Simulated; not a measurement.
Fr32+, 55 electrons, occupied as [Kr] 4d10 4f9. Calculated with a radial shooting solver on a logarithmic mesh with Libxc functionals: Dirac Kohn-Sham, PBEsol, spin-unpolarised, spherical densities, point nucleus; open shells fill j = l - 1/2 first.

Radial electron density D(r) = 4 pi r^2 rho(r):

| r (bohr) | D(r) (e/bohr) |
|---|---|
| 0.001731 | 35.44 |
| 0.0022 | 47.28 |
| 0.002797 | 61.70 |
| 0.003585 | 78.87 |
| 0.004557 | 96.50 |
| 0.005793 | 113.0 |
| 0.007423 | 125.7 |
| 0.009437 | 131.0 |
| 0.012 | 128.2 |
| 0.01537 | 120.0 |
| 0.01954 | 115.1 |
| 0.02484 | 122.0 |
| 0.03184 | 142.7 |
| 0.04047 | 162.3 |
| 0.05145 | 162.5 |
| 0.06593 | 142.6 |
| 0.08382 | 132.6 |
| 0.1074 | 148.7 |
| 0.1365 | 154.4 |
| 0.1736 | 120.0 |
| 0.2224 | 86.99 |
| 0.2828 | 93.59 |
| 0.3595 | 92.35 |
| 0.4606 | 53.77 |
| 0.5856 | 17.12 |
| 0.7444 | 2.736 |
| 0.954 | 0.1769 |
| 1.213 | 0.004599 |

D(r) has 4 maxima, at r = 0.00974, 0.0456, 0.126, 0.319 bohr, and minima at 0.0195, 0.0812, 0.235 bohr, inside which lie 2.04, 11.01, 30.28 electrons.

Run time: the calculation behind this took 0.18 s on one thread (processor not recorded).
